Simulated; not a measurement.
Consider the substitution at a C–C bond: `CCC(F)(F)F` + `N=C[SiH3]` → `C/N=C\[SiH3]` + `CC(F)(F)F`.

Isolated molecules relaxed with PBE0-D4/def2-TZVP; ΔE leaves out vibrations. CCSD(T)/CBS adds triple-zeta CCSD(T) − MP2 to the extrapolated MP2 energy (def2 sets, frozen cores). Functionals use def2-TZVPP. Each species was taken in one conformer, which may not be the lowest.

CCSD(T)/CBS gives +0.21 eV.

Task: Another level gave +0.17 eV. Which?
A. PBE/def2-TZVPP
B. LDA (SPW92)/def2-TZVPP
C. r2SCAN0/def2-TZVPP
D. CCSD(T)/def2-TZVPP

Result: C. r2SCAN0 0.17, CCSD(T)/def2-TZVPP 0.21, LDA (SPW92) 0.06, PBE 0.11 eV.

Largest T1 diagnostic among the species: 0.012.

Leaving LDA and LC-ωPBE aside and taking each functional with its dispersion term where it has one, the values, not all of them listed here, spread over 0.11 eV, from revPBE-D4 to ωB97M-V. LDA lies −0.05 eV from PBE without D4. From BLYP to BHLYP (50 % exact exchange), in def2-TZVPP and without D4, ΔE moves by +0.07 eV. In def2-TZVPP, CCSD(T) changes the Hartree–Fock value by −0.04 eV (the triples alone add −0.02 eV) and MP2 changes it by −0.05 eV.

CCSD(T)/CBS has its own doubt, a few kJ/mol and more with outer-core shells, so smaller differences from it don't rank the levels.

Wall-clock times of runs on species here (8 to 11 atoms): revPBE-D4/def2-TZVPP single point (4 runs), 1.1 to 3.3 s each on 2 threads; PBE0-D4/def2-TZVP vibrational analysis (4 runs), 52 s to 3.1 min each on 2 threads, plus one NVIDIA H100 GPU for one of the runs. They ran on various AMD EPYC and Arm Neoverse processors (where recorded). Some hosts and some GPUs were shared, and the program was a development build.
